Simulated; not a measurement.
The numbers below are computed, except where a source is named.
Question: Ionisation of Cm47+, [Kr] 4d10 4f3, to Cm48+, [Kr] 4d10 4f2, under several functionals. Scalar-relativistic Kohn-Sham, spin-polarised, spherical densities, finite nucleus; open shells are filled with parallel spins first (spin-orbit coupling, left out, can overturn this in heavy ions); a radial shooting solver on a logarithmic mesh with Libxc functionals. Known Delta-SCF values: exchange-only r2SCAN 2418.8 eV; exchange-only B88 2419.5 eV. What does OLYP give, and what is its highest occupied eigenvalue?

Answer: 2425.9 eV by Delta-SCF; the 4f eigenvalue is -2387.2 eV. NIST: 2410 eV (theoretical).

Cost: 8 timed runs behind this took 0.22 to 0.28 s of wall time each (median 0.27 s), on one thread of Arm Neoverse N1. The hosts were shared with other jobs, which can slow a run.
